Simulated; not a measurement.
Values are calculated unless marked as measured or tabulated.
All-electron atom: At2+ in [Xe] 4f14 5d10 6s1 6p4 (not the ground configuration).

Level of theory: Dirac Kohn-Sham, LDA (Slater exchange, Perdew-Wang correlation), spin-unpolarised, spherical densities, point nucleus; open shells are shared between the two j in proportion to 2j + 1 (a radial shooting solver on a logarithmic mesh with Libxc functionals).

Energy parts (eV):
part                       energy
total                  -623520.73
kinetic                 736260.69
electron-nucleus      -1585400.03
Hartree                 236580.54
exchange-correlation    -10961.92

Orbitals (lengths in bohr, moments of r in powers of bohr):
| orbital | occ. | eigenvalue (eV) | <r^4> | <r^2> |
|---|---|---|---|---|
| 1s1/2 | 2 | -95706.09 | 2.955e-07 | 0.0003252 |
| 2s1/2 | 2 | -17352.38 | 0.00004169 | 0.004855 |
| 2p1/2 | 2 | -16689.89 | 0.00002436 | 0.003397 |
| 2p3/2 | 4 | -14091.83 | 0.00004105 | 0.004573 |
| 3s1/2 | 2 | -4248.524 | 0.001498 | 0.03144 |
| 3p1/2 | 2 | -3948.394 | 0.001289 | 0.02846 |
| 3p3/2 | 4 | -3362.804 | 0.001889 | 0.03473 |
| 3d3/2 | 4 | -2873.641 | 0.001223 | 0.02634 |
| 3d5/2 | 6 | -2750.449 | 0.001369 | 0.02803 |
| 4s1/2 | 2 | -1015.707 | 0.03203 | 0.1491 |
| 4p1/2 | 2 | -884.1614 | 0.03339 | 0.1504 |
| 4p3/2 | 4 | -737.6535 | 0.04793 | 0.1806 |
| 4d3/2 | 4 | -524.3189 | 0.05350 | 0.1849 |
| 4d5/2 | 6 | -497.0036 | 0.05942 | 0.1950 |
| 4f5/2 | 6 | -218.6754 | 0.07885 | 0.2044 |
| 4f7/2 | 8 | -212.1756 | 0.08329 | 0.2102 |
| 5s1/2 | 2 | -206.9028 | 0.6898 | 0.6959 |
| 5p1/2 | 2 | -159.7495 | 0.8913 | 0.7818 |
| 5p3/2 | 4 | -129.6111 | 1.325 | 0.9515 |
| 5d3/2 | 4 | -62.5374 | 3.017 | 1.376 |
| 5d5/2 | 6 | -58.5522 | 3.446 | 1.468 |
| 6s1/2 | 1 | -38.4751 | 22.32 | 3.916 |
| 6p1/2 | 1.33333 | -26.9957 | 40.55 | 5.212 |
| 6p3/2 | 2.66667 | -23.0275 | 61.58 | 6.441 |

The highest occupied level is 6p3/2 at -23.027 eV. The density falls to 0.001 e/bohr^3 at r = 4.09 bohr.

Time and hardware: the run behind this took 0.25 s of wall time on one thread (processor not recorded).
